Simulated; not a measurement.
A set of 12 reactions (group exchange), with CCSD(T)/CBS values in kJ/mol:

| reaction | ΔE |
| --- | --- |
| `N[SiH2][SiH2]Cl` + `[OH][SbH2]` → `N[SiH2][SbH][OH]` + `[SiH3]Cl` | -32.1 |
| `ClB(Cl)Br` + `F/C=C/Br` → `ClBCl` + `F/C(Br)=C/Br` | 127.8 |
| `CB(S)S` + `CC1C=CC=C1` → `CC1(C)C=CC=C1` + `SBS` | 38.3 |
| `O=C(S)[SeH]` + `N=C[SiH2]N` → `N=C[SiH2][SeH]` + `NC(=O)S` | -46.9 |
| `C[O][In]([NH2])[SH]` + CH₄ → `C[O][In]([CH3])[NH2]` + H₂S | 105.6 |
| `O=C(O)[CH2][GeH3]` + `F[SiH3]` → `F[SiH2][CH2][GeH3]` + `O=CO` | -24.7 |
| `O=[CH][GeH2][SiH3]` + BH₃ → `[BH2][GeH2][CH]=O` + SiH₄ | 21.5 |
| `F[Si](F)(F)O[Si](Cl)(Cl)Cl` + `CCC` → `CC(C)[Si](Cl)(Cl)Cl` + `O[Si](F)(F)F` | 104.2 |
| `[NH2][Ga]([SH])[Cl]` + `COCOC=O` → `C[O][Ga]([NH2])[Cl]` + `O=COCS` | 40.1 |
| `[F][AlH][SbH2]` + BH₃ → `[BH2][AlH][SbH2]` + H–F | 206.4 |
| `[SiH3]C[CH2][GeH3]` + `[Cl][InH][Cl]` → `[Cl][In]([Cl])[GeH3]` + `CC[SiH3]` | -83.5 |
| `OC(F)[SiH2]Br` + `O[SiH](F)F` → `O[SiH](F)[SiH2]Br` + `OC(F)F` | 167.9 |

Program: an electronic-structure code. Geometries: PBE0-D4/def2-TZVP. ΔE: electronic, gas phase. CCSD(T)/CBS is the MP2 limit (def2-TZVPP, def2-QZVPP) plus CCSD(T) − MP2 in def2-TZVPP, frozen cores. This one scheme is used for every species. Double bonds are as drawn, so ΔE can hold a change between cis and trans. Functionals use def2-TZVPP. B3LYP here is the variant with VWN-RPA as its local correlation; programs differ in this. def2 core potentials past Kr. For Br, Ga, Ge, In, Sb, Se outer-core shells are correlated without core-valence functions, which leaves a few kJ/mol of doubt a bond. Scalar relativity is left out up to krypton. Each species was taken in one conformer, which may not be the lowest.

Q: Give the mean, mean absolute and largest difference (level minus CCSD(T)/CBS, kJ/mol) for: PBE-D4, r2SCAN-D4, PBE0-D4, B3LYP-D4, ωB97X-V, PBE, B3LYP, HF/def2-TZVPP, MP2/def2-TZVPP, SCS-MP2/def2-TZVPP, CCSD/def2-TZVPP, CCSD(T)/def2-TZVPP, HF/def2-QZVPP, HF/CBS(def2). (An estimate is asked.)

A: The calculation gave: 
```
             level  mean  mean absolute  largest
            PBE-D4  -5.3            8.8    -32.6
         r2SCAN-D4   0.0            4.8    -15.9
           PBE0-D4  -3.1            7.9    -27.3
          B3LYP-D4   0.6            4.3    -11.2
           ωB97X-V  -0.4            4.5    -15.6
               PBE  -5.0            8.7    -31.1
             B3LYP   1.2            5.6     12.6
     HF/def2-TZVPP   6.7           10.5     35.2
    MP2/def2-TZVPP   0.5            3.0      9.0
SCS-MP2/def2-TZVPP   1.5            3.5     12.5
   CCSD/def2-TZVPP   0.8            2.6      5.9
CCSD(T)/def2-TZVPP  -0.1            2.5     -6.2
     HF/def2-QZVPP   7.3           10.5     38.7
      HF/CBS(def2)   7.4           10.5     39.2
```

The largest T1 diagnostic in the set is 0.016, for `O=CO` (customary mark 0.02).

CCSD(T)/CBS is a level of theory with its own doubt, and the functionals carry their triple-zeta basis error, so these figures describe this set and don't rank the functionals.

Wall times of runs on species here (2 to 17 atoms): PBE-D4/def2-TZVPP single point (47 runs), 0.2 to 14 s each on 2 to 4 threads, plus one NVIDIA H100 GPU for 5 of the runs; B3LYP-D4/def2-TZVPP single point (47 runs), 0.25 to 29 s each on 2 to 4 threads, plus one NVIDIA H100 GPU for 5 of the runs; wB97X-V/def2-TZVPP single point (47 runs), 0.4 to 23 s each on 2 to 4 threads, plus one NVIDIA H100 GPU for 5 of the runs; CCSD(T)/def2-QZVPP single point (10 runs), 0.75 s to 8 min each on 2 threads, plus one NVIDIA H100 GPU for 2 of the runs; PBE0-D4/def2-TZVP relaxation (47 runs), 0.6 s to 4 min each on 2 to 4 threads, plus one NVIDIA H100 GPU for 6 of the runs; PBE0-D4/def2-TZVP vibrational analysis (37 runs), 1.2 s to 8.7 min each on 2 to 4 threads, plus one NVIDIA H100 GPU for 3 of the runs. They ran on various AMD EPYC, Arm Neoverse and Intel Xeon processors (where recorded). Some hosts and some GPUs were shared, so the times are rough. The program was a development build.
